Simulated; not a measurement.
Stretching the C3–H4 bond in CH6InN (SMILES [CH3][InH][NH2]) (multiplicity 1 held, fragments rigid). Energies count from the point at 1.090 Å.
Geometry at that point (charge 0, multiplicity 1):
| atom | x (Å) | y (Å) | z (Å) |
|---|---|---|---|
| In | -0.1975 | -0.1319 | -0.1725 |
| H | -1.3304 | -1.0703 | -1.0685 |
| C | 0.4797 | 1.9101 | -0.4032 |
| H | 0.9544 | 2.0398 | -1.3758 |
| H | 1.1964 | 2.1540 | 0.3793 |
| H | -0.3653 | 2.5956 | -0.3411 |
| N | 0.6517 | -1.1288 | 1.3789 |
| H | 1.3346 | -0.7311 | 2.0039 |
| H | 0.4492 | -2.0850 | 1.6230 |

Restricted levels (R-, RO-) in cc, def2 and unpolarised 6-31G sets keep to the state of the molecule at rest. U- levels take the lowest unrestricted solution at each point, which mixes spins at long bonds. Curves can end on different states.

Correlated levels freeze the cores. Filled d and f shells under p-block atoms count as core.

Codes used: the program.  In def2 rows elements past Kr take small-core potentials, without spin–orbit coupling.

### Question
One of these levels gives 625.3 kJ/mol for the energy at R = 3.488 Å. Which one is it?
A. U-MP2/def2-SVP
B. R-MP2/def2-SVP
C. R-CCSD/def2-SVP
D. U-HF/def2-SVP

### Answer
B, R-MP2/def2-SVP. The others give 370.7 (U-HF/def2-SVP), 463.3 (U-MP2/def2-SVP), 511.7 (R-CCSD/def2-SVP). With the bond this far stretched, R-MP2 and R-CCSD, built on a closed-shell reference, end too high: that is a failure of these methods, not the bond's true energy.

Doubts at one or more of the structures used: a spin-contaminated determinant (U-HF/def2-SVP, U-MP2/def2-SVP); a restricted determinant that unrestricted orbitals would lower (R-MP2/def2-SVP, R-CCSD/def2-SVP); other coupled-cluster roots lie near (R-CCSD/def2-SVP); T1 above 0.05 (R-CCSD/def2-SVP).
